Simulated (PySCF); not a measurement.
# Finite-field polarisability of Hg²⁺ (mercury, charge +2)

[Xe] 4f14 5d10, closed-shell 1S. Calculation: PySCF 2.14, in aug-cc-pVDZ-PP with ECP60MDF; a scalar-relativistic core potential. Frozen: 5s2 5p6. Energy changes in a uniform field (μhartree):

```json
{"axis": "x", "F (au)": "0.0054", "HF": "-98.552", "MP2": "-101.340", "CCSD": "-100.955", "CCSD(T)": "-101.500"}
{"axis": "x", "F (au)": "0.0108", "HF": "-394.264", "MP2": "-405.425", "CCSD": "-403.882", "CCSD(T)": "-406.068"}
```

Task: Derive α along x at CCSD(T) from the two fields.

Result: With ΔE = −αF²/2 − γF⁴/24, α = −(16 ΔE(F) − ΔE(2F))/(6F²) = 6.961 bohr³.

Task: And the mean polarisability at each level?

Result: HF 6.759, MP2 6.950, CCSD 6.924, CCSD(T) 6.961 bohr³.

A double-zeta set is small for polarisabilities.
